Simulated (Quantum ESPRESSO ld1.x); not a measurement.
Q: Cf51+, configuration [Kr] 4d10 4f1 (the NIST ground configuration). All-electron calculation, scalar-relativistic Kohn-Sham, exchange-only PBE, spin-unpolarised, spherical densities, point nucleus. Program: ld1.x of Quantum ESPRESSO 7.5. Some entries of the table are withheld. Estimate them.

orbital,occ.,eigenvalue (eV),r(max) (bohr)
1s,2,-138329,0.007183
2s,2,-28521.8,0.04361
2p,6,-23556.5,0.03807
3s,2,(1),0.1237
3p,6,-7794.69,0.1281
3d,10,-6751.93,0.1050
4s,2,-3993.52,(2)
4p,6,(3),0.2849
4d,10,(4),(5)
4f,1,-2733.17,0.2320

A: 
(1) 3s eigenvalue (eV): -9158.67
(2) 4s r(max) (bohr): 0.2669
(3) 4p eigenvalue (eV): -3511.90
(4) 4d eigenvalue (eV): -3101.32
(5) 4d r(max) (bohr): 0.2818

The run behind this needed 0.72 s of wall time on one thread (processor not recorded).
